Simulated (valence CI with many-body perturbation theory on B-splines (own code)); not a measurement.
Sensitivity of CI+MBPT for Mc XLV

Calculated by configuration interaction combined with many-body perturbation theory (CI+MBPT): three valence electrons over a frozen Dirac-Fock core [Xe] 4f14, radial functions for each j: 6 s, 6 p, 5 d, 5 f, 1 g, with the one-electron correlation potential Σ1 (screened to all orders), the two-electron term Σ2, the three-electron term Σ3, Breit, model QED; selected single and double excitations, second order for the rest, scaled by the run's own slope (own B-spline code, finite nucleus).

No measured spectrum was set against this ion. As an estimate, large intervals hold to a few tenths of a per cent, small ones and those within an open d or f shell to about a per cent. The list stops below the first excitations out of the core. Only levels of the ground parity were solved; by the run's estimate the other parity begins above the list, which can be wrong where configurations are misplaced. The start configuration was taken from a lighter ion of the sequence.

The reference run has the lowest level (5d3/2^3) J=3/2 and an ionisation energy of 1728.77 eV. Its largest variational space holds 2247 state functions.

Levels are named by their leading jj configuration (3d3/2^4 stands for four electrons in 3d with j = 3/2), which in mixed levels can hold well under half, so a name can repeat and another be missing. Letters in brackets count levels of one name in rising energy.

Changed runs:
A. averaging of valence orbitals over low configurations on → off
B. correlating orbitals by l 3 3 3 3 1 → 6 5 2 3 3; screening of Σ1 on → off
C. Davidson tolerance 2e-05 → 0.001
D. factor on the speed of light 1 → 1.1 (bad on purpose)

Excitation energies of the reference run in cm⁻¹, and shifts in cm⁻¹:

```csv
Level,Reference,A,B,C,D
(5d3/2^2 5d5/2) J=5/2 [a],362407,+26,+717,0,-69567
(5d3/2^2 5d5/2) J=3/2,376425,+21,+704,0,-69264
(5d3/2^2 5d5/2) J=1/2,392058,+13,+692,0,-69391
(5d3/2^2 5d5/2) J=9/2,392174,+22,+685,0,-69424
(5d3/2^2 5d5/2) J=7/2,393035,+20,+693,0,-69887
(5d3/2^2 5d5/2) J=5/2 [b],458011,-15,+645,0,-70458
(5d3/2 5d5/2^2) J=7/2 [a],749210,+37,+1399,0,-138920
(5d3/2 5d5/2^2) J=9/2,764927,+35,+1389,0,-139298
(5d3/2 5d5/2^2) J=3/2 [a],774916,+24,+1382,0,-139150
(5d3/2 5d5/2^2) J=1/2,783250,+20,+1374,0,-139109
(5d3/2 5d5/2^2) J=5/2 [a],783648,+25,+1377,0,-138809
(5d3/2 5d5/2^2) J=11/2,791099,+32,+1362,0,-139165
Ionisation energy (eV),1728.77,+0.006,+0.34,0,-4.63
```

No effect on these energies: C.

Timing: 5 timed runs behind this needed 78 to 85 s of wall time each (median 81 s), on one thread of Arm Neoverse N1. The hosts were shared with other jobs, which can slow a run.
